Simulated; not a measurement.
Bonds to the group Y in football cage [(HSn)11(YSn)O14(OH)6]2+, six-coordinate site. Isolated molecules, 0 K electronic values unless said otherwise. Each species was relaxed from one start; no search for lower structures was made at this level. In the def2 sets, heavy atoms carry core potentials. Strings in code marks are SMILES.

The HOMO–LUMO gap from two functionals at the same geometries (PBE-D3(BJ)/def2-SVP), both: PBE-D3(BJ)/def2-SVP and PBE0-D3(BJ)/def2-SVP.

```csv
species,PBE0-D3(BJ)/def2-SVP (eV)
"Y = 2,2,2-trifluoroethyl (football cage [(HSn)11(2,2,2-trifluoroethylSn)O14(OH)6]2+, six-coordinate site)",5.90
"Y = cyclopentyl (football cage [(HSn)11(cyclopentylSn)O14(OH)6]2+, six-coordinate site)",5.13
"Y = but-3-enyl (football cage [(HSn)11(but-3-enylSn)O14(OH)6]2+, six-coordinate site)",3.88
"Y = methyl (football cage [(HSn)11(methylSn)O14(OH)6]2+, six-coordinate site)",5.76
```

Q: What does PBE-D3(BJ)/def2-SVP give for each?

A: 
- Y = 2,2,2-trifluoroethyl (football cage [(HSn)11(2,2,2-trifluoroethylSn)O14(OH)6]2+, six-coordinate site): 3.74
- Y = cyclopentyl (football cage [(HSn)11(cyclopentylSn)O14(OH)6]2+, six-coordinate site): 3.18
- Y = but-3-enyl (football cage [(HSn)11(but-3-enylSn)O14(OH)6]2+, six-coordinate site): 2.04
- Y = methyl (football cage [(HSn)11(methylSn)O14(OH)6]2+, six-coordinate site): 3.68
Over these rows, drawn at random from the members with no instability flagged (it was tested for open shells, ions and some series alone), PBE minus PBE0-D3(BJ): mean -2.01 eV, from -2.15 eV to -1.84 eV.
